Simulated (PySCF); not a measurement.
## Es⁸⁵⁺ (einsteinium, charge +85): Hartree-Fock from Schrödinger to Dirac-Coulomb

Occupied: 1s1/2, 2s1/2, 2p1/2, 2p3/2, 3s1/2, 3p1/2. Hartree-Fock calculated with PySCF 2.14 in an even-tempered Gaussian basis (19 s from 16 bohr⁻², ratio 2.3; 17 p from 20 bohr⁻², ratio 2.3), Gaussian nucleus throughout. NR is non-relativistic, sf-X2C the spin-free one-electron X2C Hamiltonian, X2C adds the bare one-electron spin-orbit term, X2C-SNSO screens it by Boettger's factors, DC is four-component Dirac-Coulomb, and the Gaunt term is added at first order (total energies over the DC spinors, levels after relaxing the spinors in that mean field). QED terms are absent. Levels marked empty are virtual spinors of this ion; the basis has s and p functions only, so 3d, which can lie below the n = 4 levels, is absent.

```json
{"Hamiltonian": "X2C", "E (hartree)": "-23716.6191", "E − E(DC) (hartree)": "12.0860", "CPU seconds": "0.5"}
{"Hamiltonian": "X2C-SNSO", "E (hartree)": "-23708.7809", "E − E(DC) (hartree)": "19.9242", "CPU seconds": "0.5"}
{"Hamiltonian": "DC", "E (hartree)": "-23728.7051", "E − E(DC) (hartree)": "0.0000", "CPU seconds": "41"}
{"Hamiltonian": "DC+Gaunt", "E (hartree)": "-23686.1613", "E − E(DC) (hartree)": "42.5438", "CPU seconds": "68"}
```

| level (eV) | X2C | X2C-SNSO | DC | DC+Gaunt |
| --- | --- | --- | --- | --- |
| 1s1/2 | -147817.3 | -147824.0 | -148071.3 | -147404.8 |
| 2s1/2 | -35174.5 | -35176.7 | -35220.7 | -35137.3 |
| 2p1/2 | -34489.8 | -34366.7 | -34411.3 | -34272.8 |
| 2p3/2 | -28650.7 | -28678.1 | -28703.7 | -28625.9 |
| 3s1/2 | -14112.1 | -14112.9 | -14123.7 | -14102.2 |
| 3p1/2 | -13867.0 | -13834.7 | -13846.9 | -13811.1 |
| 3p3/2 (empty) | -12108.1 | -12115.9 | -12121.7 | -12101.8 |
| 4s1/2 (empty) | -7377.4 | -7377.6 | -7381.7 | -7373.4 |

```
interval (eV)   X2C  X2C-SNSO    DC  DC+Gaunt
2p3/2 − 2p1/2  5839      5689  5708      5647
```

Weight of the small component: 1s1/2 0.152, 2s1/2 0.0369, 2p1/2 0.0370, 2p3/2 0.0305, 3s1/2 0.0144, 3p1/2 0.0143, 3p3/2 0.0125, 4s1/2 0.00741.

Koopmans' value for the highest occupied level at DC+Gaunt: 13811.1 eV, against an ionisation energy of 13810 ± 220 eV (theoretical estimate listed by NIST; NIST Atomic Spectra Database, ionization energies); the former lacks relaxation, correlation, QED and recoil.

The whole ladder took 120 s of wall time on 1 thread of Intel(R) Xeon(R) Platinum 8259CL CPU @ 2.50GHz (shared host), launched as `OMP_NUM_THREADS=1 python relrun2.py TASK.json OUT` (a driver that calls PySCF for each Hamiltonian).
